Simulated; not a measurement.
`C[NH][InH2]` + `N=C=O` → `O=C=[N][InH2]` + CH₃NH₂ at 400 K and 1 bar (ligand exchange at the In–N bond).

Computed with an electronic-structure code on PBE0-D4/def2-TZVP structures; ΔE is electronic, products minus reactants. CCSD(T)/CBS is the MP2 limit (def2-TZVPP, def2-QZVPP) plus CCSD(T) − MP2 in def2-TZVPP, frozen cores. This one scheme is used for every species. Elements past krypton have def2 core potentials. For In outer-core shells are correlated without core-valence functions, which leaves a few kJ/mol of doubt a bond. One conformer a species, not always the lowest.

```json
{"species": "`C[NH][InH2]`", "CCSD(T)/CBS energy (Eh)": "-286.14916", "H − E (kJ/mol)": "199.0", "S (J/(mol·K))": "346.0"}
{"species": "`N=C=O`", "CCSD(T)/CBS energy (Eh)": "-168.51995", "H − E (kJ/mol)": "72.4", "S (J/(mol·K))": "252.4"}
{"species": "`O=C=[N][InH2]`", "CCSD(T)/CBS energy (Eh)": "-358.93890", "H − E (kJ/mol)": "91.4", "S (J/(mol·K))": "352.9"}
{"species": "CH₃NH₂", "CCSD(T)/CBS energy (Eh)": "-95.75281", "H − E (kJ/mol)": "185.4", "S (J/(mol·K))": "256.0"}
```

H − E and S are ideal-gas, rigid-rotor, harmonic terms from PBE0-D4/def2-TZVP, for one conformer and one mirror image of each species. 1 Eh = 2625.50 kJ/mol, R = 8.31446 J/(mol·K).

Question: By hand: ΔE, ΔH, ΔS and ΔG.

Answer: ΔE = (-358.93890) + (-95.75281) − (-286.14916) − (-168.51995) = -0.02260 Eh = -59.3 kJ/mol. Δ(H − E) = 91.4 + 185.4 − 199.0 − 72.4 = 5.4, so ΔH = -53.9 kJ/mol. ΔS = 352.9 + 256.0 − 346.0 − 252.4 = 10.5 J/(mol·K). ΔG = -53.9 − 400 × (10.5)/1000 = -58.1 kJ/mol.

Question: By hand: the equilibrium constant, and the temperature at which ΔG would vanish if ΔH and ΔS stayed fixed.

Answer: log₁₀ K = −ΔG/(RT ln 10) = 7.6. ΔH and −TΔS have one sign here, so there is no such temperature.

The number of gas molecules stays the same, so ΔS is small and ΔH decides. A doubt of 5 kJ/mol in ΔE shifts log₁₀ K by 0.7 here. Other conformers and mirror images would add mixing entropy, several J/(mol·K) or more a flexible species. These are equilibria of isolated gas molecules and say nothing of rates. Largest T1 diagnostic: 0.018 (customary marks: 0.02 for closed shells, 0.045 for open ones).

ΔS is within the doubt of such terms, so its sign, and with it that verdict, could turn.

Wall times of runs on species here (4 to 9 atoms): PBE0-D4/def2-TZVPP single point (4 runs), 0.8 to 3 s each on 2 to 4 threads; MP2/def2-QZVPP single point (2 runs), 3.8 to 4.9 s each on 2 to 4 threads; CCSD(T)/def2-TZVPP single point (4 runs), 3.2 s to 4.9 min each on 2 to 4 threads; PBE0-D4/def2-TZVP relaxation (4 runs), 4.4 to 37 s each on 2 to 4 threads; CCSD(T)/def2-QZVPP single point (2 runs), 13 to 28 s each on 2 threads, plus one NVIDIA H100 GPU for one of the runs; PBE0-D4/def2-TZVP vibrational analysis (4 runs), 16 s to 2.2 min each on 2 to 4 threads. The processor was Intel Xeon 6975P-C (where recorded). Some hosts and some GPUs were shared, and the program was a development build.
